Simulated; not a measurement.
Results of a calculation; reference values are marked as such.
Valence configurations of the radon ion Rn2+. Code: a radial shooting solver on a logarithmic mesh with Libxc functionals. Model: scalar-relativistic Kohn-Sham, SCAN, spin-polarised, spherical densities, finite nucleus; open shells are filled with parallel spins first (spin-orbit coupling, left out, can overturn this in heavy ions); meta-GGA in the generalised Kohn-Sham scheme; Fermi nuclear charge, rms radius 5.6915 fm. Energies are relative to [Hg] 6p4; eigenvalues in eV for spin up.

valence                        E (eV)  moment (Bohr magnetons)    e(4f)    e(5d)    e(6p)    e(6s)
[Hg] 6p4                        0.000                        2  -238.83  -67.015  -26.168  -41.953
[Xe] 4f14 5d9 6s2 6p5          43.971                        2  -246.32  -72.669  -27.373  -44.083
[Xe] 4f14 5d9.5 6s1.5 6p5      29.896                        2  -243.49  -70.674  -27.147  -43.587
[Xe] 4f13 5d9 6s2 6p6          273.60                        2  -270.34  -80.421  -28.700  -46.481
[Xe] 4f13.5 5d9 6s2 6p5.5      156.31                        2  -258.26  -76.527  -28.044  -45.296
[Xe] 4f13.5 5d9.5 6s1.5 6p5.5  141.18                        2  -255.40  -74.519  -27.834  -44.829
[Xe] 4f14 5d9.5 6s2 6p4.5      21.692                        2  -242.59  -69.864  -26.788  -43.043
[Xe] 4f14 5d10 6s1 6p5         16.046                        2  -240.65  -68.678  -26.917  -43.077
[Xe] 4f14 5d9 6s1 6p6          60.784                        2  -248.10  -74.293  -28.119  -45.206
[Xe] 4f13 5d10 6s1.5 6p5.5     232.89                        2  -263.66  -75.558  -27.924  -45.011

NIST lists [Hg] 6p4 as the ground configuration; this level of theory agrees among the configurations tried. The energies are those of spherical high-spin densities, not of single terms.

Timing: 10 timed runs behind this took 0.41 to 0.62 s of wall time each (median 0.5 s), on one thread (processor not recorded).
